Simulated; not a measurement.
Reactions of `F[SiH2]O[SiH2][SiH3]`.

Computed with an electronic-structure code on PBE0-D4/def2-TZVP structures; ΔE is electronic, products minus reactants. CBS: MP2 limit from def2 TZ/QZ plus the TZ coupled-cluster correction, frozen cores. This one scheme is used for every species. DFT in def2-TZVPP. For Ge outer-core shells are correlated without core-valence functions, which leaves a few kJ/mol of doubt a bond. Scalar relativity is left out up to krypton. One conformer a species, not always the lowest.

| reaction | PBE-D4 (eV) | ωB97X-V (eV) | CCSD/CBS(def2) (eV) |
| --- | --- | --- | --- |
| `F[SiH2]O[SiH2][SiH3]` + `C[SiH2]O` → `C[SiH2]O[SiH2]F` + `O[SiH2][SiH3]` | -0.03 | -0.03 | -0.02 |
| `F[SiH2]O[SiH2][SiH3]` + `C=C[Si](N)(O)Cl` → `C=C[Si](N)(Cl)O[SiH3]` + `F[SiH2]O[SiH3]` | -0.86 | -1.14 | -1.22 |
| `F[SiH2]O[SiH2][SiH3]` + `[CH3][AlH][OH]` → `[CH3][AlH][O][SiH2][SiH3]` + `O[SiH2]F` | -0.07 | -0.07 | -0.06 |
| `F[SiH2]O[SiH2][SiH3]` + `NB(O)Cl` → `NB(Cl)O[SiH3]` + `F[SiH2]O[SiH3]` | -0.60 | -0.86 | -0.94 |
| `F[SiH2]O[SiH2][SiH3]` + `C[SiH2][AlH][OH]` → `C[SiH2][AlH][O][SiH3]` + `F[SiH2]O[SiH3]` | -0.87 | -1.14 | -1.22 |
| `F[SiH2]O[SiH2][SiH3]` + `[SiH3]N[SiH3]` → `F[SiH2]N([SiH3])[SiH3]` + `O[SiH2][SiH3]` | 0.45 | 0.54 | 0.56 |
| `F[SiH2]O[SiH2][SiH3]` + `[OH][GeH2][SH]` → `[SiH3][O][GeH2][SH]` + `F[SiH2]O[SiH3]` | -0.79 | -1.06 | -1.14 |

**Question.** Give the CCSD(T)/CBS values in the same order. (Estimate.)

**Answer.** Computed: -0.02, -1.18, -0.06, -0.90, -1.17, 0.52, -1.10 eV.

Largest T1 diagnostic: 0.012, for `C[SiH2][AlH][OH]`.

Wall times of runs on species here (6 to 15 atoms): PBE-D4/def2-TZVPP single point (18 runs), 1.5 to 6 s each on 2 to 4 threads, plus one NVIDIA H100 GPU for 2 of the runs; PBE0-D4/def2-TZVP vibrational analysis (12 runs), 38 s to 4.7 min each on 2 to 4 threads. They ran on various AMD EPYC, Arm Neoverse and Intel Xeon processors (where recorded). Some hosts and some GPUs were shared, so the times are rough. The program was a development build.
